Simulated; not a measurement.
Consider the redistribution: `BS[SiH3]` + `[CH3][Ge]([OH])([OH])[GeH3]` → `[CH3][Ge]([OH])([OH])[SiH3]` + `B[S][GeH3]`.

Program: an electronic-structure code. Geometries: PBE0-D4/def2-TZVP. ΔE: electronic, gas phase. CBS: MP2 limit from def2 TZ/QZ plus the TZ coupled-cluster correction, frozen cores. DFT in def2-TZVPP. For Ge outer-core shells are correlated without core-valence functions, which leaves a few kJ/mol of doubt a bond. Scalar relativity is left out up to krypton. Each species was taken in one conformer, which may not be the lowest.

`BS[SiH3]`:

Cartesian coordinates in Å:
```
B -1.376 -0.852 -0.543
S -0.959 0.871 -0.447
Si 1.018 0.714 0.397
H -0.614 -1.697 -0.180
H -2.449 -1.123 -0.984
H 1.896 -0.058 -0.514
H 0.950 0.049 1.721
H 1.535 2.096 0.550
```

`[CH3][Ge]([OH])([OH])[GeH3]`:

```xyz
13

C    -1.720   -0.714   -0.778
Ge   -0.333    0.344    0.046
O    -0.222    1.822   -0.951
O    -0.965    0.754    1.666
Ge    1.891   -0.627    0.280
H    -1.446   -0.965   -1.803
H    -1.886   -1.630   -0.211
H    -2.640   -0.127   -0.788
H     0.496    2.405   -0.700
H    -0.334    1.217    2.221
H     2.824    0.398    0.954
H     1.853   -1.890    1.155
H     2.483   -0.987   -1.092
```

`[CH3][Ge]([OH])([OH])[SiH3]`:

Z-matrix (Å, degrees):
```
C
Ge 1 1.940
H 1 1.092 2 109.2
H 1 1.091 2 110.1 3 119.1
H 1 1.090 2 110.5 3 -120.2
O 2 1.788 1 103.2 3 -54.0
O 2 1.788 1 111.3 3 61.8
Si 2 2.389 1 118.7 3 -178.2
H 6 0.960 2 112.5 1 177.4
H 7 0.961 2 112.4 1 -53.1
H 8 1.487 2 109.4 1 52.9
H 8 1.486 2 109.4 1 172.2
H 8 1.486 2 110.5 1 -67.2
```

`B[S][GeH3]`:

Cartesian coordinates in Å:
```
B 0.988 -0.302 -1.418
S 0.179 -1.351 -0.245
Ge -0.769 0.168 1.104
H 0.929 0.889 -1.344
H 1.596 -0.845 -2.288
H 0.334 1.033 1.726
H -1.521 -0.618 2.186
H -1.736 1.026 0.280
```

Question: Is it downhill or uphill in electronic energy at CCSD(T)/CBS, and by how much? (An estimate is asked.)

Answer: the program gave: Uphill: ΔE = +22.3 kJ/mol.

Question: What do these levels give: PBE-D4, r2SCAN-D4, B2PLYP, PBE, r2SCAN, MP2/def2-TZVPP, SCS-MP2/def2-TZVPP, CCSD/def2-TZVPP, CCSD(T)/def2-TZVPP, MP2/def2-QZVPP, HF/CBS(def2), CCSD/CBS(def2)? (An estimate is asked.)

Answer: The calculation gave: PBE-D4 18.7, r2SCAN-D4 21.3, B2PLYP 20.6, PBE 18.6, r2SCAN 21.3, MP2/def2-TZVPP 23.0, SCS-MP2/def2-TZVPP 20.9, CCSD/def2-TZVPP 19.5, CCSD(T)/def2-TZVPP 19.3, MP2/def2-QZVPP 25.0, HF/CBS(def2) 18.0, CCSD/CBS(def2) 22.4 kJ/mol.

Largest T1 diagnostic among the species: 0.014.

Wall-clock times of runs on species here (8 to 13 atoms): PBE0-D4/def2-TZVPP single point (4 runs), 2.4 to 13 s each on 2 threads, plus one NVIDIA H100 GPU for 2 of the runs; r2SCAN-D4/def2-TZVPP single point (4 runs), 2.4 to 12 s each on 2 threads, plus one NVIDIA H100 GPU for 2 of the runs; CCSD(T)/def2-TZVPP single point (4 runs), 5.5 to 71 s each on 2 threads, plus one NVIDIA H100 GPU for 2 of the runs; PBE0-D4/def2-TZVP vibrational analysis (2 runs), 72 s to 1.7 min each on 2 threads. They ran on AMD EPYC 7R13 or Arm Neoverse V1. The hosts and some GPUs were shared, so the times are rough. The program was a development build.
